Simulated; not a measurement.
Reactions of BH₅OS₂Si, SMILES `[SiH3]OB(S)S`.

Calculated with an electronic-structure code (gas phase, PBE0-D4/def2-TZVP geometries, no zero-point term in ΔE). CBS: MP2 limit from def2 TZ/QZ plus the TZ coupled-cluster correction, frozen cores. This one scheme is used for every species. DFT in def2-TZVPP. B3LYP here is the variant with VWN-RPA as its local correlation; programs differ in this. For Sc outer-core shells are correlated without core-valence functions, which leaves a few kJ/mol of doubt a bond. Scalar relativity is left out up to krypton. One conformer a species, not always the lowest.

```tsv
reaction	CCSD(T)/CBS(def2) (kJ/mol)
`[SiH3]OB(S)S` + H–F → `FB(S)O[SiH3]` + H₂S	-71
`[SiH3]OB(S)S` + `NC(N)(F)F` → `NC(F)(F)N[SiH3]` + `OB(S)S`	45
`[SiH3]OB(S)S` + `NN[SiH3]` → `NN([SiH3])[SiH3]` + `OB(S)S`	?
`[SiH3]OB(S)S` + `CO[SiH3]` → `COB(S)O[SiH3]` + `[SiH3]S`	-32
`[SiH3]OB(S)S` + `CB(Cl)O[SiH3]` → `SB(S)Cl` + `CB(O[SiH3])O[SiH3]`	7
`[SiH3]OB(S)S` + `[OH][Sc]([F])[F]` → `[F][Sc]([F])[O][SiH3]` + `OB(S)S`	-22
`[SiH3]OB(S)S` + `[CH3][AlH][OH]` → `SBS` + `[OH][AlH][CH2]O[SiH3]`	?
`[SiH3]OB(S)S` + HCl → `SB(S)Cl` + `O[SiH3]`	37
```

Problem. Fill in the missing values. (Estimate.)

Solution. The program gave: `[SiH3]OB(S)S` + `NN[SiH3]` → `NN([SiH3])[SiH3]` + `OB(S)S`: +34.3 kJ/mol; `[SiH3]OB(S)S` + `[CH3][AlH][OH]` → `SBS` + `[OH][AlH][CH2]O[SiH3]`: +223.4 kJ/mol.

Largest T1 diagnostic: 0.017, for `[OH][Sc]([F])[F]`.

Wall-clock times of runs on species here (2 to 15 atoms): PBE0-D4/def2-TZVPP single point (22 runs), 0.15 to 9.6 s each on 2 to 4 threads, plus one NVIDIA H100 GPU for 2 of the runs; PBE0-D4/def2-TZVP vibrational analysis (16 runs), 1.2 s to 3 min each on 2 to 4 threads. They ran on various AMD EPYC, Arm Neoverse and Intel Xeon processors (where recorded). Some hosts and some GPUs were shared with other jobs. The program was a development build.
